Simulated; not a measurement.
Values are calculated unless marked as measured or tabulated.
Au2+, 77 electrons, occupied as [Xe] 4f14 5d9. Code: a radial shooting solver on a logarithmic mesh with Libxc functionals. Model: scalar-relativistic Kohn-Sham, SCAN, spin-polarised, spherical densities, finite nucleus; open shells are filled with parallel spins first (spin-orbit coupling, left out, can overturn this in heavy ions); meta-GGA in the generalised Kohn-Sham scheme; Fermi nuclear charge, rms radius 5.4371 fm.

Normalised radial functions P(r) = r R(r), r in bohr:

r,4f down,5p up,5d up
0.002291,0.0000,0.0093,0.0001
0.003056,0.0000,0.0149,0.0002
0.004076,0.0000,0.0238,0.0004
0.005393,0.0000,0.0370,0.0007
0.007192,0.0000,0.0576,0.0016
0.009593,0.0001,0.0877,0.0034
0.01269,0.0003,0.1280,0.0070
0.01693,0.0009,0.1806,0.0145
0.02258,0.0026,0.2385,0.0287
0.02988,0.0067,0.2836,0.0537
0.03985,0.0174,0.2877,0.0963
0.05315,0.0431,0.2087,0.1589
0.07032,0.0979,0.0280,0.2314
0.09379,0.2105,-0.2259,0.2888
0.1251,0.4107,-0.4051,0.2721
0.1655,0.7003,-0.3208,0.1314
0.2208,1.0579,0.0847,-0.1340
0.2921,1.3517,0.5197,-0.3800
0.3896,1.4537,0.5451,-0.4138
0.5196,1.2820,-0.0212,-0.1196
0.6875,0.9311,-0.7594,0.3595
0.9169,0.5352,-1.1317,0.7736
1.223,0.2391,-0.9573,0.9065
1.618,0.0817,-0.5369,0.7707
2.158,0.0192,-0.1973,0.5036
2.879,0.0028,-0.0442,0.2471
3.809,0.0002,-0.0056,0.0882
5.08,0.0000,-0.0003,0.0194

4f down: eigenvalue -103.67 eV, 0 radial nodes, <r> = 0.498 bohr, 90 % of the charge inside 0.800 bohr. 5p up: eigenvalue -83.367 eV, 3 radial nodes at r = 0.0727, 0.210, 0.515 bohr, <r> = 1.07 bohr, 90 % of the charge inside 1.55 bohr. 5d up: eigenvalue -27.943 eV, 2 radial nodes at r = 0.193, 0.560 bohr, <r> = 1.49 bohr, 90 % of the charge inside 2.28 bohr.

The calculation behind this took 0.33 s of wall time on one thread (processor not recorded).
